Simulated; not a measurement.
# Nudged elastic band run: CH3LiOSi

Input:

```yaml
crystal:
  periodic: [false, false, false]
  atoms:
    - { symbol: Li, position_ang: [-1.37261, -1.945591, -1.144713] }
    - { symbol: C, position_ang: [-0.306972, -1.092411, 0.194554] }
    - { symbol: Si, position_ang: [0.396783, 0.438938, 0.415085] }
    - { symbol: O, position_ang: [0.308915, 1.738108, -0.63528] }
    - { symbol: H, position_ang: [-0.048201, -1.703528, 1.082223] }
    - { symbol: H, position_ang: [1.221187, 0.998831, 1.521357] }
    - { symbol: H, position_ang: [-0.199091, 1.565663, -1.433217] }
basis:
  gaussian: { orbitals: def2-SVP }
hamiltonian:
  xc: r2scanh
neb:
  order_check: false
  images: 7
  f_tol: 0.05
  max_iterations: 60
  final_atoms:
    - { symbol: Li, position_ang: [-0.68865725, -0.19142901, -1.10983032] }
    - { symbol: C, position_ang: [-0.34772915, -1.22863045, 0.72588459] }
    - { symbol: Si, position_ang: [-1.66929479, -0.48241407, 1.3891871] }
    - { symbol: O, position_ang: [0.66911544, 1.05479965, -0.82280379] }
    - { symbol: H, position_ang: [0.51479168, -1.85880053, 0.48972995] }
    - { symbol: H, position_ang: [0.88868366, 1.99030829, -0.77684922] }
    - { symbol: H, position_ang: [0.63310141, 0.71617614, 0.1046907] }
  initial_path:
    images:
      - { positions_ang: [[-1.37261, -1.945591, -1.144713], [-0.306972, -1.092411, 0.194554], [0.396783, 0.438938, 0.415085], [0.308915, 1.738108, -0.63528], [-0.048201, -1.703528, 1.082223], [1.221187, 0.998831, 1.521357], [-0.199091, 1.565663, -1.433217]] }
      - { positions_ang: [[-1.37059357, -1.93569903, -1.14593326], [-0.30915794, -1.11109776, 0.20212678], [0.41853448, 0.41072267, 0.47440708], [0.33974397, 1.71331658, -0.56225248], [-0.08235411, -1.76316498, 1.05998416], [1.16441823, 1.11948908, 1.33722577], [-0.16058006, 1.56644343, -1.36554906]] }
      - { positions_ang: [[-1.36857714, -1.92580705, -1.14715351], [-0.31134389, -1.12978452, 0.20969956], [0.44028595, 0.38250734, 0.53372916], [0.37057294, 1.68852515, -0.48922496], [-0.11650721, -1.82280196, 1.03774532], [1.10764946, 1.24014717, 1.15309454], [-0.12206911, 1.56722387, -1.29788111]] }
      - { positions_ang: [[-1.3665607, -1.91591508, -1.14837377], [-0.31352983, -1.14847127, 0.21727234], [0.46203743, 0.35429201, 0.59305124], [0.40140191, 1.66373373, -0.41619744], [-0.15066032, -1.88243894, 1.01550648], [1.0508807, 1.36080525, 0.96896331], [-0.08355817, 1.5680043, -1.23021317]] }
      - { positions_ang: [[-1.36454427, -1.9060231, -1.14959402], [-0.31571578, -1.16715803, 0.22484512], [0.4837889, 0.32607668, 0.65237332], [0.43223087, 1.63894231, -0.34316992], [-0.18481343, -1.94207592, 0.99326764], [0.99411193, 1.48146334, 0.78483208], [-0.04504723, 1.56878473, -1.16254523]] }
      - { positions_ang: [[-1.19557252, -1.47737458, -1.1396531], [-0.32371912, -1.18252614, 0.35010499], [-0.05448202, 0.12395399, 0.83657677], [0.49145202, 1.49290664, -0.46307839], [-0.00991215, -1.92125707, 0.86738322], [0.96775486, 1.60867457, 0.39441175], [0.12448993, 1.35563258, -0.84573624]] }
      - { positions_ang: [[-1.02660076, -1.04872606, -1.12971217], [-0.33172246, -1.19789424, 0.47536485], [-0.59275295, -0.0781687, 1.02078021], [0.55067316, 1.34687098, -0.58298686], [0.16498912, -1.90043822, 0.7414988], [0.94139779, 1.73588581, 0.00399143], [0.29402709, 1.14248043, -0.52892726]] }
      - { positions_ang: [[-0.85762901, -0.62007754, -1.11977124], [-0.3397258, -1.21326235, 0.60062472], [-1.13102387, -0.28029139, 1.20498365], [0.6098943, 1.20083531, -0.70289533], [0.3398904, -1.87961938, 0.61561438], [0.91504073, 1.86309705, -0.3864289], [0.46356425, 0.92932828, -0.21211828]] }
      - { positions_ang: [[-0.68865725, -0.19142901, -1.10983032], [-0.34772915, -1.22863045, 0.72588459], [-1.66929479, -0.48241407, 1.3891871], [0.66911544, 1.05479965, -0.82280379], [0.51479168, -1.85880053, 0.48972995], [0.88868366, 1.99030829, -0.77684922], [0.63310141, 0.71617614, 0.1046907]] }
```

Run as:

```bash
$ dft run input.yaml --threads 2 --pin off --max-ram 3072MiB --backend cpu --events-out ev --progress --plain --runs-dir out
```

Output, in part (warnings, iteration lines):

```
NEB end point (image 0): max|allowed force component| = 5.433e-3 eV/Å (the criterion of neb.relax_end_points is 1.000e-2)
NEB end point (image 8): max|allowed force component| = 1.239e-2 eV/Å (the criterion of neb.relax_end_points is 1.000e-2)
NEB iter   1: max|band force component| = 4.778e2 eV/Å  barrier→ = 89.8772 eV  barrier← = 89.5416 eV  Δτ_max = 0.2000 Å  (236 SCF iters)
NEB iter   2: max|band force component| = 1.577e2 eV/Å  barrier→ = 31.7886 eV  barrier← = 31.4530 eV  Δτ_max = 0.2000 Å  (206 SCF iters)
NEB iter   3: max|band force component| = 9.569e1 eV/Å  barrier→ = 17.9166 eV  barrier← = 17.5810 eV  Δτ_max = 0.2000 Å  (211 SCF iters)
NEB iter   4: max|band force component| = 5.007e1 eV/Å  barrier→ = 8.2338 eV  barrier← = 7.8982 eV  Δτ_max = 0.2000 Å  (220 SCF iters)
NEB iter   5: max|band force component| = 2.820e1 eV/Å  barrier→ = 4.6696 eV  barrier← = 4.3340 eV  Δτ_max = 0.2000 Å  (219 SCF iters)
NEB iter   6: max|band force component| = 1.357e1 eV/Å  barrier→ = 3.5917 eV  barrier← = 3.2560 eV  Δτ_max = 0.2000 Å  (218 SCF iters)
NEB iter   7: max|band force component| = 8.594e0 eV/Å  barrier→ = 3.2593 eV  barrier← = 2.9237 eV  Δτ_max = 0.2000 Å  (217 SCF iters)
NEB iter   8: max|band force component| = 6.253e0 eV/Å  barrier→ = 3.7985 eV  barrier← = 3.4629 eV  Δτ_max = 0.1028 Å  (221 SCF iters)
NEB iter   9: max|band force component| = 5.093e0 eV/Å  barrier→ = 3.7156 eV  barrier← = 3.3800 eV  Δτ_max = 0.1023 Å  (209 SCF iters)
NEB iter  10: max|band force component| = 4.278e0 eV/Å  barrier→ = 3.5439 eV  barrier← = 3.2083 eV  Δτ_max = 0.1003 Å  (209 SCF iters)
NEB iter  11: max|band force component| = 1.899e0 eV/Å  barrier→ = 3.0365 eV  barrier← = 2.7009 eV  Δτ_max = 0.2000 Å  (205 SCF iters)
NEB iter  12: max|band force component| = 3.642e0 eV/Å  barrier→ = 2.5915 eV  barrier← = 2.2559 eV  Δτ_max = 0.1010 Å  (207 SCF iters)
NEB iter  13: max|band force component| = 1.307e0 eV/Å  barrier→ = 2.4451 eV  barrier← = 2.1095 eV  Δτ_max = 0.1967 Å  (201 SCF iters)
NEB iter  14: max|band force component| = 2.029e0 eV/Å  barrier→ = 2.3428 eV  barrier← = 2.0071 eV  Δτ_max = 0.0992 Å  (209 SCF iters)
NEB iter  15: max|band force component| = 9.907e-1 eV/Å  barrier→ = 2.1628 eV  barrier← = 1.8271 eV  Δτ_max = 0.2000 Å  (204 SCF iters)
NEB iter  16: max|band force component| = 4.802e0 eV/Å  barrier→ = 1.8855 eV  barrier← = 1.5499 eV  Δτ_max = 0.0994 Å  (213 SCF iters)
NEB iter  17: max|band force component| = 7.228e-1 eV/Å  barrier→ = 1.8139 eV  barrier← = 1.4783 eV  Δτ_max = 0.2000 Å  (205 SCF iters)
NEB iter  18: max|band force component| = 3.121e0 eV/Å  barrier→ = 1.7994 eV  barrier← = 1.4638 eV  Δτ_max = 0.1006 Å  (216 SCF iters)
NEB iter  19: max|band force component| = 9.759e-1 eV/Å  barrier→ = 1.7517 eV  barrier← = 1.4160 eV  Δτ_max = 0.2000 Å  (200 SCF iters)
NEB iter  20: max|band force component| = 2.262e0 eV/Å  barrier→ = 1.8196 eV  barrier← = 1.4840 eV  Δτ_max = 0.1028 Å  (213 SCF iters)
NEB iter  21: max|band force component| = 1.328e0 eV/Å  barrier→ = 1.7647 eV  barrier← = 1.4291 eV  Δτ_max = 0.1022 Å  (200 SCF iters)
NEB iter  22: max|band force component| = 8.797e-1 eV/Å  barrier→ = 1.7450 eV  barrier← = 1.4094 eV  Δτ_max = 0.1016 Å  (201 SCF iters)
NEB iter  23: max|band force component| = 8.460e-1 eV/Å  barrier→ = 1.7779 eV  barrier← = 1.4422 eV  Δτ_max = 0.0504 Å  (197 SCF iters)
NEB iter  24: max|band force component| = 8.828e-1 eV/Å  barrier→ = 1.8145 eV  barrier← = 1.4789 eV  Δτ_max = 0.0251 Å  (183 SCF iters)
NEB iter  25: max|band force component| = 5.516e-1 eV/Å  barrier→ = 1.8143 eV  barrier← = 1.4787 eV  Δτ_max = 0.0502 Å  (181 SCF iters)
NEB iter  26: max|band force component| = 5.281e-1 eV/Å  barrier→ = 1.8280 eV  barrier← = 1.4924 eV  Δτ_max = 0.0501 Å  (183 SCF iters)
NEB iter  27: max|band force component| = 7.384e-1 eV/Å  barrier→ = 1.8137 eV  barrier← = 1.4780 eV  Δτ_max = 0.0501 Å  (181 SCF iters)
NEB iter  28: max|band force component| = 9.466e-1 eV/Å  barrier→ = 1.8003 eV  barrier← = 1.4647 eV  Δτ_max = 0.0251 Å  (184 SCF iters)
NEB iter  29: max|band force component| = 1.008e0 eV/Å  barrier→ = 1.8001 eV  barrier← = 1.4645 eV  Δτ_max = 0.0499 Å  (184 SCF iters)
NEB iter  30: max|band force component| = 1.102e0 eV/Å  barrier→ = 1.8029 eV  barrier← = 1.4673 eV  Δτ_max = 0.1024 Å  (182 SCF iters)
NEB iter  31: max|band force component| = 1.365e0 eV/Å  barrier→ = 1.7983 eV  barrier← = 1.4626 eV  Δτ_max = 0.1026 Å  (201 SCF iters)
NEB iter  32: max|band force component| = 1.457e0 eV/Å  barrier→ = 1.7862 eV  barrier← = 1.4506 eV  Δτ_max = 0.1023 Å  (196 SCF iters)
NEB iter  33: max|band force component| = 1.568e0 eV/Å  barrier→ = 1.8015 eV  barrier← = 1.4659 eV  Δτ_max = 0.1027 Å  (193 SCF iters)
NEB iter  34: max|band force component| = 1.551e0 eV/Å  barrier→ = 1.8134 eV  barrier← = 1.4778 eV  Δτ_max = 0.1034 Å  (196 SCF iters)
NEB iter  35: max|band force component| = 1.702e0 eV/Å  barrier→ = 1.8579 eV  barrier← = 1.5223 eV  Δτ_max = 0.1015 Å  (200 SCF iters)
NEB iter  36: max|band force component| = 1.463e0 eV/Å  barrier→ = 1.8872 eV  barrier← = 1.5516 eV  Δτ_max = 0.1034 Å  (191 SCF iters)
NEB iter  37: max|band force component| = 1.650e0 eV/Å  barrier→ = 1.9199 eV  barrier← = 1.5843 eV  Δτ_max = 0.2000 Å  (195 SCF iters)
NEB iter  38: max|band force component| = 1.538e0 eV/Å  barrier→ = 1.9354 eV  barrier← = 1.5998 eV  Δτ_max = 0.1023 Å  (201 SCF iters)
NEB iter  39: max|band force component| = 1.380e0 eV/Å  barrier→ = 1.9186 eV  barrier← = 1.5830 eV  Δτ_max = 0.2000 Å  (194 SCF iters)
NEB iter  40: max|band force component| = 1.163e0 eV/Å  barrier→ = 1.8521 eV  barrier← = 1.5165 eV  Δτ_max = 0.1990 Å  (205 SCF iters)
NEB iter  41: max|band force component| = 1.308e0 eV/Å  barrier→ = 1.8036 eV  barrier← = 1.4679 eV  Δτ_max = 0.1966 Å  (207 SCF iters)
NEB iter  42: max|band force component| = 1.543e0 eV/Å  barrier→ = 1.6737 eV  barrier← = 1.3381 eV  Δτ_max = 0.0993 Å  (207 SCF iters)
NEB iter  43: max|band force component| = 1.346e0 eV/Å  barrier→ = 1.5940 eV  barrier← = 1.2583 eV  Δτ_max = 0.1998 Å  (201 SCF iters)
NEB iter  44: max|band force component| = 2.174e0 eV/Å  barrier→ = 1.6752 eV  barrier← = 1.3396 eV  Δτ_max = 0.2000 Å  (203 SCF iters)
NEB iter  45: max|band force component| = 2.628e0 eV/Å  barrier→ = 1.6496 eV  barrier← = 1.3139 eV  Δτ_max = 0.2000 Å  (210 SCF iters)
NEB iter  46: max|band force component| = 2.187e0 eV/Å  barrier→ = 1.4317 eV  barrier← = 1.0961 eV  Δτ_max = 0.1977 Å  (208 SCF iters)
NEB iter  47: max|band force component| = 1.724e0 eV/Å  barrier→ = 1.2832 eV  barrier← = 0.9476 eV  Δτ_max = 0.1031 Å  (199 SCF iters)
NEB iter  48: max|band force component| = 1.270e0 eV/Å  barrier→ = 1.1976 eV  barrier← = 0.8620 eV  Δτ_max = 0.2000 Å  (197 SCF iters)
NEB iter  49: max|band force component| = 1.192e0 eV/Å  barrier→ = 1.1722 eV  barrier← = 0.8366 eV  Δτ_max = 0.2000 Å  (201 SCF iters)
NEB iter  50: max|band force component| = 1.292e0 eV/Å  barrier→ = 1.0429 eV  barrier← = 0.7073 eV  Δτ_max = 0.1020 Å  (199 SCF iters)
NEB iter  51: max|band force component| = 8.087e-1 eV/Å  barrier→ = 0.9878 eV  barrier← = 0.6522 eV  Δτ_max = 0.0981 Å  (192 SCF iters)
NEB iter  52: max|band force component| = 1.099e0 eV/Å  barrier→ = 0.8437 eV  barrier← = 0.5081 eV  Δτ_max = 0.0505 Å  (198 SCF iters)
NEB iter  53: max|band force component| = 5.643e-1 eV/Å  barrier→ = 0.7860 eV  barrier← = 0.4503 eV  Δτ_max = 0.1017 Å  (179 SCF iters)
NEB iter  54: max|band force component| = 5.773e-1 eV/Å  barrier→ = 0.7167 eV  barrier← = 0.3811 eV  Δτ_max = 0.0502 Å  (194 SCF iters)
NEB iter  55: max|band force component| = 7.595e-1 eV/Å  barrier→ = 0.6688 eV  barrier← = 0.3331 eV  CI = image 3  Δτ_max = 0.0502 Å  (190 SCF iters)
NEB iter  56: max|band force component| = 9.324e-1 eV/Å  barrier→ = 0.7104 eV  barrier← = 0.3747 eV  CI = image 3  Δτ_max = 0.0253 Å  (183 SCF iters)
NEB iter  57: max|band force component| = 6.495e-1 eV/Å  barrier→ = 0.7089 eV  barrier← = 0.3733 eV  CI = image 3  Δτ_max = 0.0507 Å  (178 SCF iters)
NEB iter  58: max|band force component| = 6.673e-1 eV/Å  barrier→ = 0.7184 eV  barrier← = 0.3828 eV  CI = image 3  Δτ_max = 0.1019 Å  (179 SCF iters)
NEB iter  59: max|band force component| = 8.700e-1 eV/Å  barrier→ = 0.7409 eV  barrier← = 0.4053 eV  CI = image 3  Δτ_max = 0.0506 Å  (191 SCF iters)
NEB iter  60: max|band force component| = 8.109e-1 eV/Å  barrier→ = 0.7919 eV  barrier← = 0.4562 eV  CI = image 3  Δτ_max = 0.0505 Å  (177 SCF iters)
Error: NEB band did not converge after 60 iterations: max|band force component| = 8.11e-1 eV/Å (threshold 5.0e-2); raise `neb.max_iterations` in a new run, which can start from the last band evaluated (`neb.initial_path`, with `crystal.atoms` and `neb.final_atoms` set to its first and last images), …
```

The run ended unconverged. The band didn't meet its force threshold, so its energies are provisional: the largest band force was still 0.81 eV/Å, and over the last iterations the top moved between 0.72 and 0.79 eV. Inner images lie below an end point, which means an intermediate or an end that isn't the lowest structure nearby. The orbitals stay closed-shell, which can raise the energy where a bond breaks towards radicals; this wasn't checked here.

Final band (atoms are numbered from 1 in the order of the input):

| image | path coordinate (Å) | energy (eV) | Si3–O4 (Å) | Si3–H6 (Å) | Li1–Si3 (Å) |
| --- | --- | --- | --- | --- | --- |
| 0 | 0.00 | 0.00 | 1.67 | 1.49 | 3.35 |
| 1 | 1.34 | -0.04 | 1.72 | 1.51 | 2.75 |
| 2 | 2.68 | 0.37 | 1.83 | 1.47 | 2.39 |
| 3 | 4.02 | 0.79 | 2.69 | 1.95 | 2.68 |
| 4 | 5.30 | 0.38 | 3.21 | 2.54 | 2.68 |
| 5 | 6.65 | 0.36 | 3.44 | 3.37 | 2.64 |
| 6 | 8.00 | 0.35 | 3.43 | 4.22 | 2.64 |
| 7 | 9.35 | 0.37 | 3.46 | 3.92 | 2.65 |
| 8 | 10.71 | 0.34 | 3.57 | 4.17 | 2.70 |

The run took 13 min on 2 threads of Arm Neoverse V1 (shared host), peak memory 0.18 GiB.
